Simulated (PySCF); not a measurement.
One of the candidates below gave these computed data.

All candidates are C6H9N.

| technique | computed result |
| --- | --- |
| Dipole | 1.30 D [wB97X-D/def2-SVPD] |
| Polarisability | 91.3 au [wB97X-D/def2-SVPD] |
| UV, first state | lowest singlet excitation: 4.83 eV (257 nm, f = 0.000) [TDDFT wB97X-D/def2-SVPD] |
| UV, strongest line | among the 6 lowest singlet transitions: S4 at 5.90 eV (210 nm, f = 0.706) [TDDFT wB97X-D/def2-SVPD] |
| Rotational structure | rotational constants A, B, C: 5.546, 1.396, 1.140 GHz [PBE0-D3(BJ)/def2-SVP] |

Electronic properties: PySCF, gas phase, density fitting. Levels stand in brackets. The structure is a single PBE0-D3(BJ)/def2-SVP conformer in the gas phase; no vibrational or solvent corrections.

Question: Which candidate is it?
A. `C=C=C(C)/C=N/C`
B. `N#CC1CCCC1`
C. `N[C@@H]1C=C[C@H]2C[C@@H]12`

Answer: A. It is `C=C=C(C)/C=N/C`. Numbering: `[CH2:1]=[C:2]=[C:3]([CH3:4])/[CH:5]=[N:6]/[CH3:7]`. Its formula, C6H9N, gives 3 degrees of unsaturation: 0 rings and 3 π bonds in the structure found. The optimised geometry has point group Cs and is an asymmetric top.

The others, at the same levels:
- `N[C@@H]1C=C[C@H]2C[C@@H]12` fails: its computed lowest singlet excitation is 6.37 eV (195 nm, f = 0.037) (against 4.83 eV), strongest line among the 6 lowest singlet transitions is S2 at 6.50 eV (191 nm, f = 0.125) (against S4 at 5.90 eV) and static isotropic polarisability is 73.6 au (against 91.3 au).
- `N#CC1CCCC1` fails: its computed lowest singlet excitation is 7.64 eV (162 nm, f = 0.000) (against 4.83 eV), static isotropic polarisability is 71.1 au (against 91.3 au) and rotational constant A is 5.312 GHz (against 5.546 GHz).

Each candidate is one conformer, not necessarily the lowest. Dipoles, sizes and rotational constants follow the conformer. The torsions of the flexible species, by atom-mapped SMILES:
- `[CH2:1]=[C:2]=[C:3]([CH3:4])/[CH:5]=[N:6]/[CH3:7]`: C2–C3–C5–N6 180°

The conformers of `N[C@@H]1C=C[C@H]2C[C@@H]12` and `N#CC1CCCC1` aren't listed.

Wall time of the runs with 16 atoms in the input: PBE0-D3(BJ)/def2-SVP geometry optimisation (2 runs), 26 to 65 s each; TDDFT wB97X-D/def2-SVPD (3 runs), 78 s to 2.9 min each. They ran on one thread of Arm Neoverse N1 (where recorded). This isn't a like-for-like benchmark. Some hosts were shared, so the times are rough.
